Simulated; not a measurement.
`CO[Si](F)(Cl)Cl` + `C=CBr` → `CO[SiH](Cl)Cl` + `F/C=C/Br`  (formal exchange of groups at the Si–F bond)

Calculated with an electronic-structure code (gas phase, PBE0-D4/def2-TZVP geometries, no zero-point term in ΔE). CCSD(T)/CBS adds triple-zeta CCSD(T) − MP2 to the extrapolated MP2 energy (def2 sets, frozen cores). DFT in def2-TZVPP. B3LYP here is the variant with VWN-RPA as its local correlation; programs differ in this. HSE06 is defined as in plane-wave codes. For Br outer-core shells are correlated without core-valence functions, which leaves a few kJ/mol of doubt a bond. Scalar relativity is left out up to krypton. One conformer a species, not always the lowest.

```
             level  ΔE (kJ/mol)  difference from CCSD(T)/CBS
       LDA (SPW92)        206.0                        -26.5
            PBE-D4        207.4                        -25.1
         revPBE-D4        208.7                        -23.8
           BLYP-D4        214.5                        -18.0
         r2SCAN-D4        224.5                         -8.0
            B97M-V        228.4                         -4.1
           PBE0-D4        215.9                        -16.6
          B3LYP-D4        220.9                        -11.6
        r2SCANh-D4        226.2                         -6.3
        r2SCAN0-D4        228.4                         -4.1
          HSE06-D4        215.6                        -16.9
          BHLYP-D4        229.9                         -2.6
      CAM-B3LYP-D4        222.9                         -9.6
           ωB97X-V        218.6                        -13.9
           ωB97M-V        223.6                         -8.9
            B2PLYP        226.5                         -6.0
          PBE-QIDH        227.3                         -5.2
               PBE        206.0                        -26.5
              BLYP        211.4                        -21.1
            r2SCAN        224.2                         -8.3
              PBE0        214.8                        -17.7
             B3LYP        218.7                        -13.8
           r2SCANh        225.9                         -6.6
           r2SCAN0        228.1                         -4.4
             BHLYP        228.0                         -4.5
         CAM-B3LYP        221.8                        -10.7
           LC-ωPBE        218.4                        -14.1
RPA@PBE/def2-TZVPP        219.2                        -13.3
       HF/def2-SVP        207.1                        -25.4
      MP2/def2-SVP        212.8                        -19.7
     CCSD/def2-SVP        205.6                        -26.9
  CCSD(T)/def2-SVP        203.4                        -29.1
     HF/def2-TZVPP        232.3                         -0.2
    MP2/def2-TZVPP        236.6                          4.1
SCS-MP2/def2-TZVPP        231.9                         -0.6
CCSD(T)/def2-TZVPP        228.5                         -4.0
     HF/def2-QZVPP        234.2                          1.7
SCS-MP2/def2-QZVPP        235.0                          2.5
      HF/CBS(def2)        234.5                          2.0
     MP2/CBS(def2)        240.6                          8.1
       CCSD(T)/CBS        232.5                            0
```

(1) What do rigid-rotor, harmonic-oscillator terms from PBE0-D4/def2-TZVP frequencies (298.15 K, 1 bar) make of the CCSD(T)/CBS value? (An estimate is asked.)

Largest T1 diagnostic among the species: 0.010.

Results:

(1) The calculation gave: ΔZPE = -4.5 kJ/mol, ΔH = +227.6 kJ/mol, ΔS = 1 J/(mol·K), ΔG = +227.2 kJ/mol.

From r2SCAN to r2SCAN0 (25 % exact exchange), in def2-TZVPP and without D4, ΔE moves by +3.9 kJ/mol. Leaving LDA and LC-ωPBE aside and taking each functional with its dispersion term where it has one, the values spread over 22.5 kJ/mol, from PBE-D4 to BHLYP-D4. At CCSD(T), def2-SVP lies −29.1 kJ/mol from the extrapolated value and def2-TZVPP −4.0 kJ/mol.

CCSD(T)/CBS has its own doubt, a few kJ/mol and more with outer-core shells, so smaller differences from it don't rank the levels.

Wall times of runs on species here (6 to 9 atoms): revPBE-D4/def2-TZVPP single point (4 runs), 0.75 to 2.1 s each on 2 to 4 threads; HSE06-D4/def2-TZVPP single point, 2.5 s on 4 threads; CCSD(T)/def2-SVP single point (4 runs), 1.1 to 4.5 s each on 2 to 4 threads; r2SCAN0-D4/def2-TZVPP single point (4 runs), 2 to 5.5 s each on 2 to 4 threads; wB97M-V/def2-TZVPP single point (4 runs), 4 to 12 s each on 2 to 4 threads; PBE0-D4/def2-TZVP vibrational analysis (4 runs), 29 s to 2.3 min each on 2 to 4 threads. They ran on Arm Neoverse V1 or Arm Neoverse V2 (where recorded). Some hosts were shared, and the program was a development build.
